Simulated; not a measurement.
Relaxation of Gd(SMe)3 (C3H9GdS3) with UKS PBE-D4/def2-SVP.

```sh
$ dft run in.yaml --threads 4 --pin off --events-out ev --progress --plain --max-ram 6963MiB
```

```yaml
crystal:
  periodic: [false, false, false]
  atoms:
    - {symbol: Gd, position_ang: [0.379930, 1.079750, 1.388280]}
    - {symbol: S, position_ang: [2.564390, -0.333620, 0.784870]}
    - {symbol: C, position_ang: [1.858530, -0.286000, -0.921410]}
    - {symbol: H, position_ang: [0.800550, -0.610170, -0.921150]}
    - {symbol: H, position_ang: [2.444840, -0.981680, -1.516180]}
    - {symbol: H, position_ang: [1.967610, 0.724380, -1.334500]}
    - {symbol: S, position_ang: [0.072730, 2.806080, -0.631380]}
    - {symbol: C, position_ang: [-1.591970, 2.172420, -1.091980]}
    - {symbol: H, position_ang: [-1.635930, 1.081760, -0.977950]}
    - {symbol: H, position_ang: [-1.751290, 2.437540, -2.133840]}
    - {symbol: H, position_ang: [-2.346490, 2.660880, -0.475620]}
    - {symbol: S, position_ang: [-1.440830, -0.841500, 0.996500]}
    - {symbol: C, position_ang: [-0.461410, -2.266490, 1.623610]}
    - {symbol: H, position_ang: [0.606590, -2.107010, 1.442200]}
    - {symbol: H, position_ang: [-0.803350, -3.144660, 1.082720]}
    - {symbol: H, position_ang: [-0.663910, -2.391680, 2.685810]}
basis:
  gaussian: {orbitals: def2-SVP}
magnetization: {spin_polarized: true, initial_magnetization: 7}
hamiltonian: {xc: pbe, dispersion: d4}
scf: {lower_state_search: "off"}
output: {orbitals: {seedname: orbitals}}
relax: {f_tol: 0.03, max_steps: 70}
```

Run time 81 s (4 threads of Arm Neoverse V2 on a shared host).

Positions (Å) and forces (eV/Å) at steps 1, 2, 3, 4, 5, 6, 7, 8, 9, 10, 11, 12, 13, 15 of 15:

```xyz
16
step=1 energy=-56569.8639 eV
Gd    0.380    1.080    1.388    0.128   -0.593   -1.111
S     2.564   -0.334    0.785   -0.652    0.638    0.582
C     1.859   -0.286   -0.921    0.090    0.179    0.397
H     0.801   -0.610   -0.921   -0.148   -0.016   -0.150
H     2.445   -0.982   -1.516    0.255   -0.502   -0.438
H     1.968    0.724   -1.335   -0.134    0.179   -0.281
S     0.073    2.806   -0.631    0.364   -0.394    0.919
C    -1.592    2.172   -1.092    0.536    0.074    0.300
H    -1.636    1.082   -0.978   -0.199   -0.350   -0.038
H    -1.751    2.438   -2.134   -0.203    0.076   -0.660
H    -2.346    2.661   -0.476   -0.540    0.160    0.227
S    -1.441   -0.842    0.997    0.469    0.919    0.123
C    -0.461   -2.266    1.624   -0.239    0.499   -0.196
H     0.607   -2.107    1.442    0.446   -0.028    0.000
H    -0.803   -3.145    1.083   -0.152   -0.635   -0.282
H    -0.664   -2.392    2.686   -0.022   -0.206    0.609
16
step=2 energy=-56569.9544 eV
Gd    0.399    0.991    1.213   -0.314    0.660    1.168
S     2.483   -0.224    0.831    1.336   -0.620   -0.266
C     1.867   -0.282   -0.924    0.123    0.168    0.144
H     0.807   -0.612   -0.956   -0.100   -0.062   -0.102
H     2.470   -1.012   -1.487    0.053   -0.170    0.003
H     1.960    0.711   -1.397   -0.001   -0.007   -0.138
S     0.076    2.744   -0.492   -0.191    0.863   -0.791
C    -1.589    2.172   -1.072    0.165    0.048    0.118
H    -1.681    1.073   -0.988   -0.116   -0.074   -0.018
H    -1.711    2.451   -2.131    0.036    0.036   -0.160
H    -2.386    2.659   -0.487   -0.143    0.049    0.054
S    -1.355   -0.742    1.034   -0.759   -0.827   -0.016
C    -0.464   -2.253    1.628   -0.040    0.156   -0.114
H     0.622   -2.139    1.463    0.080   -0.054    0.046
H    -0.830   -3.126    1.064   -0.093   -0.127   -0.103
H    -0.669   -2.412    2.699   -0.036   -0.038    0.175
16
step=3 energy=-56570.1828 eV
Gd    0.403    1.030    1.267   -0.062    0.081    0.185
S     2.592   -0.151    0.786    0.247   -0.055   -0.143
C     1.963   -0.294   -0.961    0.110    0.058    0.003
H     0.890   -0.589   -0.981   -0.019   -0.008   -0.045
H     2.536   -1.101   -1.462   -0.062    0.018    0.059
H     2.094    0.653   -1.525    0.001   -0.111    0.066
S    -0.003    2.833   -0.480   -0.086    0.099   -0.118
C    -1.653    2.236   -1.076    0.077    0.051    0.010
H    -1.759    1.137   -0.966   -0.048   -0.020    0.017
H    -1.736    2.481   -2.151    0.003   -0.002   -0.028
H    -2.474    2.741   -0.533   -0.023    0.019    0.003
S    -1.377   -0.787    1.098   -0.126   -0.161    0.033
C    -0.496   -2.312    1.665   -0.013    0.120   -0.082
H     0.597   -2.208    1.522    0.031   -0.031    0.016
H    -0.863   -3.168    1.068   -0.010   -0.036   -0.023
H    -0.717   -2.501    2.731   -0.021   -0.022    0.047
16
step=4 energy=-56570.2055 eV
Gd    0.419    1.012    1.285   -0.026   -0.005   -0.104
S     2.664   -0.105    0.768   -0.003    0.043   -0.088
C     2.014   -0.305   -0.965    0.136   -0.054   -0.118
H     0.908   -0.489   -0.973    0.144    0.032   -0.069
H     2.498   -1.211   -1.406   -0.197    0.264    0.139
H     2.247    0.587   -1.595   -0.086   -0.266    0.182
S    -0.051    2.828   -0.461   -0.056   -0.051    0.040
C    -1.710    2.266   -1.066   -0.168   -0.034   -0.066
H    -1.898    1.186   -0.839    0.014    0.293   -0.062
H    -1.727    2.397   -2.174   -0.027   -0.059    0.274
H    -2.524    2.885   -0.618    0.240   -0.167   -0.129
S    -1.392   -0.800    1.122    0.028   -0.012    0.050
C    -0.491   -2.325    1.653   -0.034    0.004   -0.026
H     0.607   -2.196    1.557   -0.027   -0.034    0.008
H    -0.817   -3.166    1.008    0.048    0.041    0.034
H    -0.748   -2.565    2.705    0.014    0.006   -0.064
16
step=5 energy=-56570.2261 eV
Gd    0.419    1.011    1.252    0.004   -0.051   -0.108
S     2.695   -0.068    0.772   -0.020    0.043   -0.073
C     2.022   -0.319   -0.944    0.153   -0.062   -0.040
H     0.906   -0.420   -0.951    0.087    0.007   -0.063
H     2.431   -1.283   -1.333   -0.161    0.233    0.101
H     2.320    0.513   -1.622   -0.094   -0.187    0.150
S    -0.070    2.837   -0.474   -0.049   -0.023    0.009
C    -1.739    2.294   -1.064   -0.115   -0.036   -0.030
H    -1.973    1.243   -0.768    0.025    0.207   -0.056
H    -1.743    2.348   -2.176   -0.019   -0.031    0.198
H    -2.531    2.970   -0.669    0.165   -0.123   -0.077
S    -1.384   -0.813    1.134    0.021   -0.013    0.042
C    -0.469   -2.338    1.637   -0.017   -0.020   -0.023
H     0.630   -2.188    1.586   -0.044   -0.025    0.007
H    -0.754   -3.162    0.950    0.043    0.057    0.042
H    -0.758   -2.624    2.670    0.022    0.023   -0.079
16
step=6 energy=-56570.2546 eV
Gd    0.425    0.977    1.127    0.050   -0.036   -0.053
S     2.780    0.003    0.788   -0.146    0.009   -0.130
C     2.022   -0.346   -0.875    0.406   -0.091   -0.037
H     0.895   -0.353   -0.856    0.027   -0.054   -0.118
H     2.323   -1.376   -1.200   -0.198    0.367    0.130
H     2.365    0.400   -1.631   -0.180   -0.231    0.188
S    -0.077    2.857   -0.533   -0.018    0.002    0.001
C    -1.771    2.327   -1.053   -0.068   -0.059   -0.022
H    -2.049    1.316   -0.667    0.042    0.177   -0.055
H    -1.795    2.284   -2.165   -0.025   -0.006    0.181
H    -2.522    3.067   -0.702    0.080   -0.096   -0.060
S    -1.399   -0.832    1.130    0.018   -0.023   -0.002
C    -0.438   -2.342    1.590   -0.013   -0.089   -0.014
H     0.658   -2.148    1.595   -0.095   -0.044    0.024
H    -0.656   -3.148    0.854    0.049    0.131    0.105
H    -0.759   -2.686    2.597    0.072    0.041   -0.138
16
step=7 energy=-56570.2731 eV
Gd    0.386    1.002    1.040    0.065   -0.019   -0.024
S     2.771    0.073    0.807   -0.167   -0.027   -0.217
C     2.025   -0.405   -0.830    0.290   -0.093   -0.057
H     0.894   -0.391   -0.840    0.058   -0.040   -0.051
H     2.289   -1.468   -1.066   -0.119    0.375    0.099
H     2.384    0.263   -1.650   -0.132   -0.213    0.241
S    -0.091    2.936   -0.565   -0.036   -0.030   -0.003
C    -1.790    2.359   -1.015   -0.047   -0.069   -0.123
H    -2.073    1.391   -0.522    0.039    0.231   -0.113
H    -1.827    2.198   -2.119   -0.033    0.022    0.324
H    -2.533    3.139   -0.735    0.085   -0.159   -0.042
S    -1.404   -0.842    1.077    0.000   -0.038   -0.022
C    -0.404   -2.327    1.535    0.041   -0.109   -0.027
H     0.684   -2.094    1.609   -0.153   -0.039    0.011
H    -0.548   -3.116    0.762    0.033    0.159    0.141
H    -0.762   -2.718    2.512    0.077    0.050   -0.136
16
step=8 energy=-56570.2921 eV
Gd    0.358    0.996    1.000    0.008    0.043   -0.061
S     2.759    0.118    0.801   -0.061   -0.018   -0.116
C     2.042   -0.449   -0.810    0.174   -0.083   -0.022
H     0.912   -0.442   -0.843    0.000   -0.011   -0.032
H     2.306   -1.519   -0.981   -0.064    0.217    0.030
H     2.407    0.169   -1.661   -0.074   -0.117    0.167
S    -0.089    2.951   -0.587   -0.041   -0.052    0.011
C    -1.799    2.361   -0.970   -0.010   -0.036   -0.125
H    -2.075    1.418   -0.429    0.019    0.142   -0.077
H    -1.871    2.145   -2.062   -0.009    0.028    0.245
H    -2.536    3.148   -0.707    0.048   -0.092   -0.006
S    -1.442   -0.842    0.990    0.019   -0.045   -0.010
C    -0.397   -2.283    1.489    0.005   -0.078   -0.049
H     0.675   -2.005    1.612   -0.103   -0.044   -0.001
H    -0.473   -3.074    0.710    0.037    0.119    0.115
H    -0.777   -2.693    2.448    0.054    0.028   -0.070
16
step=9 energy=-56570.3038 eV
Gd    0.287    1.025    0.843    0.107   -0.118    0.062
S     2.703    0.158    0.826   -0.057    0.048   -0.027
C     2.049   -0.539   -0.752    0.089    0.029   -0.059
H     0.921   -0.537   -0.837   -0.028   -0.054    0.012
H     2.317   -1.613   -0.834   -0.044    0.067    0.004
H     2.438    0.011   -1.632    0.030   -0.050    0.052
S    -0.093    3.028   -0.689   -0.169   -0.057   -0.029
C    -1.829    2.427   -0.919    0.116    0.027   -0.244
H    -2.073    1.513   -0.320   -0.005   -0.024    0.025
H    -1.993    2.155   -1.986    0.016    0.044    0.200
H    -2.550    3.216   -0.632   -0.009    0.018    0.029
S    -1.432   -0.900    0.804    0.054   -0.050    0.028
C    -0.350   -2.266    1.436    0.177   -0.020   -0.138
H     0.696   -1.928    1.650   -0.248   -0.034   -0.065
H    -0.305   -3.078    0.672   -0.019    0.177    0.185
H    -0.784   -2.673    2.370   -0.009   -0.003   -0.035
16
step=10 energy=-56570.3169 eV
Gd    0.305    0.974    0.814   -0.073    0.003   -0.004
S     2.750    0.203    0.806   -0.041   -0.016   -0.075
C     2.113   -0.576   -0.742    0.081   -0.034    0.006
H     0.985   -0.566   -0.850   -0.002   -0.020   -0.023
H     2.364   -1.656   -0.759   -0.020    0.067   -0.001
H     2.527   -0.085   -1.646   -0.012   -0.027    0.076
S    -0.115    2.969   -0.720   -0.061   -0.039   -0.001
C    -1.874    2.434   -0.885   -0.017   -0.066   -0.110
H    -2.127    1.528   -0.276    0.024    0.017    0.005
H    -2.095    2.169   -1.942    0.036    0.059    0.142
H    -2.556    3.245   -0.562    0.021    0.023   -0.009
S    -1.472   -0.900    0.722    0.129   -0.012    0.027
C    -0.369   -2.221    1.405    0.087   -0.047   -0.138
H     0.654   -1.845    1.659   -0.161   -0.052   -0.051
H    -0.262   -3.036    0.651   -0.010    0.158    0.182
H    -0.827   -2.637    2.324    0.020   -0.014   -0.024
16
step=11 energy=-56570.3237 eV
Gd    0.279    0.976    0.785    0.017    0.016   -0.043
S     2.734    0.245    0.793   -0.005   -0.037   -0.073
C     2.158   -0.616   -0.736   -0.039   -0.086   -0.026
H     1.034   -0.613   -0.889    0.081    0.035    0.017
H     2.410   -1.698   -0.687   -0.006    0.123    0.000
H     2.610   -0.171   -1.647   -0.038   -0.030    0.125
S    -0.139    2.954   -0.766   -0.023   -0.015   -0.005
C    -1.913    2.461   -0.857   -0.047   -0.010   -0.030
H    -2.166    1.575   -0.217    0.010    0.018   -0.002
H    -2.178    2.179   -1.897    0.014    0.037    0.081
H    -2.561    3.298   -0.527    0.038   -0.032   -0.028
S    -1.464   -0.913    0.653    0.008   -0.036   -0.003
C    -0.370   -2.209    1.384    0.064   -0.020   -0.049
H     0.635   -1.815    1.669   -0.076   -0.035   -0.026
H    -0.220   -3.028    0.647   -0.017    0.077    0.085
H    -0.851   -2.626    2.291    0.019   -0.005   -0.022
16
step=12 energy=-56570.3283 eV
Gd    0.275    0.970    0.731    0.018    0.019   -0.004
S     2.738    0.262    0.798   -0.018   -0.020   -0.042
C     2.180   -0.648   -0.708    0.045   -0.067   -0.033
H     1.061   -0.632   -0.885    0.058   -0.011   -0.007
H     2.424   -1.729   -0.618   -0.039    0.131   -0.015
H     2.656   -0.236   -1.623   -0.049   -0.036    0.107
S    -0.156    2.934   -0.831   -0.061   -0.013   -0.008
C    -1.946    2.482   -0.833   -0.025   -0.002   -0.008
H    -2.196    1.623   -0.154    0.028    0.041   -0.027
H    -2.261    2.177   -1.852    0.011    0.034    0.079
H    -2.556    3.348   -0.502    0.048   -0.060   -0.034
S    -1.452   -0.931    0.572   -0.016   -0.024   -0.001
C    -0.361   -2.199    1.353    0.016   -0.008   -0.005
H     0.631   -1.789    1.653   -0.019   -0.011   -0.002
H    -0.183   -3.029    0.640   -0.014    0.023    0.021
H    -0.856   -2.605    2.258    0.016    0.003   -0.019
16
step=13 energy=-56570.3307 eV
Gd    0.264    0.973    0.692   -0.002   -0.005   -0.009
S     2.727    0.271    0.805    0.001    0.001   -0.004
C     2.200   -0.667   -0.691    0.018   -0.023   -0.021
H     1.087   -0.648   -0.898    0.027   -0.009   -0.003
H     2.436   -1.745   -0.575   -0.023    0.051   -0.008
H     2.699   -0.275   -1.599   -0.021   -0.015    0.041
S    -0.168    2.921   -0.890   -0.052   -0.029    0.007
C    -1.961    2.487   -0.813    0.002    0.020   -0.036
H    -2.193    1.642   -0.111    0.013    0.022   -0.030
H    -2.321    2.172   -1.814    0.013    0.021    0.085
H    -2.546    3.364   -0.472    0.018   -0.039   -0.022
S    -1.460   -0.936    0.531    0.022   -0.001    0.007
C    -0.361   -2.185    1.332   -0.014   -0.006   -0.001
H     0.624   -1.764    1.636    0.001    0.003    0.001
H    -0.170   -3.021    0.630   -0.007    0.007    0.000
H    -0.858   -2.588    2.237    0.005    0.002   -0.006
16
step=15 energy=-56570.3319 eV
Gd    0.266    0.979    0.659    0.000    0.005   -0.002
S     2.730    0.286    0.811    0.000   -0.003   -0.001
C     2.224   -0.676   -0.676    0.000    0.010    0.004
H     1.117   -0.648   -0.910   -0.003    0.001    0.001
H     2.443   -1.752   -0.537    0.002   -0.008    0.002
H     2.746   -0.306   -1.579    0.003    0.001   -0.004
S    -0.186    2.899   -0.951   -0.002   -0.003    0.000
C    -1.977    2.494   -0.801    0.011    0.005   -0.003
H    -2.194    1.662   -0.080   -0.004   -0.005    0.003
H    -2.382    2.170   -1.779   -0.002   -0.002    0.000
H    -2.538    3.382   -0.451   -0.004    0.003    0.001
S    -1.454   -0.930    0.514   -0.001    0.001   -0.001
C    -0.366   -2.185    1.318    0.009   -0.003    0.005
H     0.623   -1.770    1.620   -0.006   -0.001    0.000
H    -0.185   -3.024    0.618   -0.002   -0.001   -0.002
H    -0.865   -2.580    2.225    0.000   -0.002    0.000
```

In the def2 sets Gd takes a core potential; there is no spin–orbit coupling.
